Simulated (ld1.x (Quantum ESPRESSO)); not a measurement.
**chromium (Cr): PAW pseudisation with LDA (PZ), fully relativistic reference atom.**

Input for ld1.x (Quantum ESPRESSO) 7.5:

```
&input
   title='Cr', zed=24., rel=2, dft='PZ', iswitch=3,
   config='[Ar] 3d6 4s0 4p0', rel_dist='average',
   nld=5, rlderiv=2.15, eminld=-7.0, emaxld=5.0, deld=0.02
 /
 &inputp
   pseudotype=3, lpaw=.true., tm=.true., lloc=-1, rcloc=1.65,
   nlcc=.true., new_core_ps=.true.,
   which_augfun='BESSEL', rmatch_augfun=0.75,
   file_pseudopw='Cr.UPF', file_wfcaegen='ae.wfc', file_wfcncgen='nc.wfc', file_beta='beta', file_chi='chi', file_wfcusgen='us.wfc'
 /
6
3S  1  0   2.00   0.00  1.25  1.70  0.0
4S  2  0   0.00   0.00  1.25  1.70  0.0
3P  2  1   6.00   0.00  1.75  1.95  0.0
4P  3  1   0.00   0.00  1.75  1.95  0.0
3D  3  2   6.00   0.00  1.00  1.20  0.0
3D  3  2   0.00   1.15  1.00  1.20  0.0
 &test
   configts(1)='3s2 3p6 3d6 4s0 4p0'
 /
```

Command:

```bash
ld1.x < Cr.in > Cr.out
```

The program printed (shortened: banner, matrices, multipoles, cross overlaps and the repeated all-electron block are left out):

```
Program LD1 v.7.5
     --------------------------- All-electron run ----------------------------

     Cr
     dirac relativistic calculation

     atomic number is 24.00
     dft =PZ   lsd =0 sic =0 latt =0  beta=0.20 tr2=1.0E-14
     Exchange-correlation= PZ
                           (   1   1   0   0   0   0   0)
     mesh =1183 r(mesh) =  99.18097 a.u. xmin = -7.00 dx = 0.01250
     1 Ry =  13.60569312 eV, c = 137.03599908

     n l j   nl                  e(Ry)          e(Ha)          e(eV)
     Spin orbit split results
     1 0 0.5 1S 1( 2.00)      -430.9622      -215.4811     -5863.5394
     2 0 0.5 2S 1( 2.00)       -48.7197       -24.3599      -662.8657
     2 1 0.5 2P 1( 2.00)       -41.4170       -20.7085      -563.5071
     2 1 1.5 2P 1( 4.00)       -40.7828       -20.3914      -554.8780
     3 0 0.5 3S 1( 2.00)        -5.2398        -2.6199       -71.2918
     3 1 0.5 3P 1( 2.00)        -3.2226        -1.6113       -43.8461
     3 1 1.5 3P 1( 4.00)        -3.1479        -1.5740       -42.8295
     3 2 1.5 3D 1( 2.40)        -0.1141        -0.0570        -1.5520
     3 2 2.5 3D 1( 3.60)        -0.1091        -0.0545        -1.4843
     4 0 0.5 4S 1( 0.00)        -0.2752        -0.1376        -3.7448
     4 1 0.5 4P 1( 0.00)        -0.0699        -0.0350        -0.9511
     4 1 1.5 4P 1( 0.00)        -0.0683        -0.0342        -0.9295
     Averaged results
     1 0     1S 1( 2.00)      -430.9622      -215.4811     -5863.5394
     2 0     2S 1( 2.00)       -48.7197       -24.3599      -662.8657
     2 1     2P 1( 6.00)       -40.9942       -20.4971      -557.7544
     3 0     3S 1( 2.00)        -5.2398        -2.6199       -71.2918
     3 1     3P 1( 6.00)        -3.1728        -1.5864       -43.1684
     3 2     3D 1( 6.00)        -0.1111        -0.0555        -1.5114
     4 0     4S 1( 0.00)        -0.2752        -0.1376        -3.7448
     4 1     4P 1( 0.00)        -0.0688        -0.0344        -0.9367

     final scf error:  7.1E-15 reached in  33 iterations

     Etot =   -2096.858989 Ry,   -1048.429495 Ha,  -28529.219927 eV

     Ekin =    2120.369226 Ry,    1060.184613 Ha,   28849.092999 eV
     Encl =   -5015.470599 Ry,   -2507.735300 Ha,  -68238.953842 eV
     Eh   =     891.518125 Ry,     445.759062 Ha,   12129.722019 eV
     Exc  =     -93.275741 Ry,     -46.637870 Ha,   -1269.081102 eV

     normalization and overlap integrals

     s(1S/1S) =  1.000000  <r> =   0.0637  <r2> =    0.0055  r(max) =   0.0417
     s(2S/2S) =  1.000000  <r> =   0.2937  <r2> =    0.1020  r(max) =   0.2428
     s(2P/2P) =  1.000000  <r> =   0.2582  <r2> =    0.0822  r(max) =   0.1963
     s(2P/2P) =  1.000000  <r> =   0.2611  <r2> =    0.0839  r(max) =   0.1988
     s(3S/3S) =  1.000000  <r> =   0.9062  <r2> =    0.9509  r(max) =   0.7764
     s(3P/3P) =  1.000000  <r> =   0.9662  <r2> =    1.1072  r(max) =   0.7961
     s(3P/3P) =  1.000000  <r> =   0.9758  <r2> =    1.1295  r(max) =   0.7961
     s(3D/3D) =  1.000000  <r> =   1.7596  <r2> =    4.8328  r(max) =   0.8474
     s(3D/3D) =  1.000000  <r> =   1.7830  <r2> =    4.9843  r(max) =   0.8474
     s(4S/4S) =  1.000000  <r> =   3.5502  <r2> =   14.7772  r(max) =   2.8135
     s(4P/4P) =  1.000000  <r> =   5.5295  <r2> =   36.9621  r(max) =   4.1452
     s(4P/4P) =  1.000000  <r> =   5.5864  <r2> =   37.7145  r(max) =   4.1973

     ------------------------ End of All-electron run ------------------------

     --------------------- Generating PAW atomic setup --------------------

      Generating local potential from pseudized AE potential:
      Matching radius rcloc =   1.6500

      Local pseudo, rcloc= 1.644 Estimated cut-off energy=     9.18 Ry

      Computing core charge for nlcc:

       r > 0.45 : true rho core
      Core charge pseudized with two Bessel functions
      Integrated core pseudo-charge :   6.72

     Fully relativistic calculation: |psi|^2

     Wfc 3S LC norm =  0.99972100 SC norm =  0.00027890 missing  0.00000010
     Speed at rcutus      0.606 a.u.,  v/c =  0.004422,  (v/c)^2 = -0.00001955

     Wfc 4S LC norm =  0.99997924 SC norm =  0.00001842 missing  0.00000234
     Speed at rcutus      0.465 a.u.,  v/c =  0.003395,  (v/c)^2 =  0.00001152

     Wfc 3P LC norm =  0.99975805 SC norm =  0.00024185 missing  0.00000010
     Speed at rcutus      0.368 a.u.,  v/c =  0.002687,  (v/c)^2 = -0.00000722

     Wfc 3P LC norm =  0.99976188 SC norm =  0.00023774 missing  0.00000038
     Speed at rcutus      0.370 a.u.,  v/c =  0.002701,  (v/c)^2 = -0.00000729

     Wfc 4P LC norm =  0.99999175 SC norm =  0.00000725 missing  0.00000100
     Speed at rcutus      0.254 a.u.,  v/c =  0.001856,  (v/c)^2 =  0.00000344

     Wfc 4P LC norm =  0.99999192 SC norm =  0.00000549 missing  0.00000260
     Speed at rcutus      0.247 a.u.,  v/c =  0.001801,  (v/c)^2 =  0.00000324

     Wfc 3D LC norm =  0.99988889 SC norm =  0.00011096 missing  0.00000015
     Speed at rcutus      1.496 a.u.,  v/c =  0.010920,  (v/c)^2 =  0.00011925

     Wfc 3D LC norm =  0.99989034 SC norm =  0.00010508 missing  0.00000457
     Speed at rcutus      1.492 a.u.,  v/c =  0.010886,  (v/c)^2 =  0.00011850
      Wfc-us  3S rcutus= 1.685  Estimated cut-off energy=    19.51 Ry
      Wfc-us  4S rcutus= 1.685  Estimated cut-off energy=    40.28 Ry
      Wfc-us  3P rcutus= 1.958  Estimated cut-off energy=    22.59 Ry
      Wfc-us  3P rcutus= 1.958  Estimated cut-off energy=    22.55 Ry
      Wfc-us  4P rcutus= 1.958  Estimated cut-off energy=    42.91 Ry
      Wfc-us  4P rcutus= 1.958  Estimated cut-off energy=    42.84 Ry
      Wfc-us  3D rcutus= 1.188  Estimated cut-off energy=    79.91 Ry
      Wfc-us  3D rcutus= 1.188  Estimated cut-off energy=    79.88 Ry
      Wfc-us  3D rcutus= 1.188  Estimated cut-off energy=    85.21 Ry
      Wfc-us  3D rcutus= 1.188  Estimated cut-off energy=    85.12 Ry

     Required augmentation: BESSEL   radius:    0.750000
     Suggested rho cutoff for augmentation: 173.14 Ry

     Estimated PAW energy = -243.265793 Ryd

     ------------------- End of pseudopotential generation -------------------

     Computing logarithmic derivative in   2.15053
     Computing logarithmic derivative in   2.15053
     Computing the partial wave expansion
     R is outside the sphere for l=    0 j= 0.50
     R is outside the sphere for l=    0 j= 0.50
     R is outside the sphere for l=    1 j= 0.50
     R is outside the sphere for l=    1 j= 0.50
     R is outside the sphere for l=    1 j= 1.50
     R is outside the sphere for l=    1 j= 1.50
     R is outside the sphere for l=    2 j= 1.50
     R is outside the sphere for l=    2 j= 1.50
     R is outside the sphere for l=    2 j= 2.50
     R is outside the sphere for l=    2 j= 2.50

     ---------------------- Testing the pseudopotential ----------------------

     Cr
     dirac relativistic calculation

     atomic number is 24.00   valence charge is 14.00
     dft = SLA  PZ   NOGX NOGC   lsd =0 sic =0 latt =0  beta=0.20 tr2=1.0E-14
     mesh =1183 r(mesh) =  99.18097 xmin = -7.00 dx = 0.01250

     n l  j  nl             e AE (Ry)       e PS (Ry)    De AE-PS (Ry)
     1 0 0.5 3S   1( 2.00)       -5.23985       -5.23985       -0.00000
     2 1 0.5 3P   1( 2.00)       -3.22263       -3.22262       -0.00001
     2 1 1.5 3P   1( 4.00)       -3.14791       -3.14790       -0.00001
     3 2 1.5 3D   1( 2.40)       -0.11407       -0.11407       -0.00001
     3 2 2.5 3D   1( 3.60)       -0.10910       -0.10910        0.00000
     2 0 0.5 4S   1( 0.00)       -0.27524       -0.27524        0.00000
     3 1 0.5 4P   1( 0.00)       -0.06991       -0.06991        0.00000
     3 1 1.5 4P   1( 0.00)       -0.06832       -0.06832        0.00000

     eps = 1.5E-15  iter =  9

     Etot =   -2096.858989 Ry,   -1048.429495 Ha,  -28529.219927 eV
     Etotps =  -243.265731 Ry,    -121.632865 Ha,   -3309.798877 eV

     Ekin =     200.730668 Ry,     100.365334 Ha,    2731.079869 eV
     Encl =    -500.016622 Ry,    -250.008311 Ha,   -6803.072713 eV
     Ehrt =     149.295969 Ry,      74.647985 Ha,    2031.275140 eV
     Ecxc =     -93.275746 Ry,     -46.637873 Ha,   -1269.081173 eV
     (Ecc =     -28.590579 Ry,     -14.295290 Ha,    -388.994645 eV)

     ---------------------- End of pseudopotential test ----------------------
```

Generation and configuration tests took about 2.1 s on one core of a shared server CPU.
